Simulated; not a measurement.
Kinetic energies: the exact non-interacting value of the Kohn-Sham orbitals and orbital-free approximations, as 100 (|E| - |E exact|)/|E exact|, negative where the magnitude is too small. Species: O4+ [He] 2s2; Am [Rn] 5f7 7s2; Li [He] 2s1. Calculated with a radial shooting solver on a logarithmic mesh with Libxc functionals: non-relativistic Kohn-Sham, PBE, spin-polarised, spherical densities, point nucleus. Every spin shell is full or empty, so the densities are truly spherical. Functionals are evaluated on that one density, not self-consistently.

exact (hartree): O4+ 68.2089; Am 27694.9; Li 7.41580
Thomas-Fermi: O4+ -10.68; Am -4.35; Li -10.26
TF + vW/9: O4+ -0.75; Am -0.64; Li +0.55
TF + vW/5: O4+ +7.19; Am +2.33; Li +9.20
LC94: O4+ -0.72; Am +0.04; Li +0.33
APBEK: O4+ -0.69; Am +0.06; Li +0.28
revAPBEK: O4+ +0.08; Am +0.19; Li +1.14
Pearson: O4+ -4.82; Am -0.77; Li -4.09
Ernzerhof: O4+ +1.20; Am -0.45; Li +3.36

Time and hardware: 3 timed runs behind this took 0.07 to 0.31 s of wall time each, on one thread (processor not recorded).
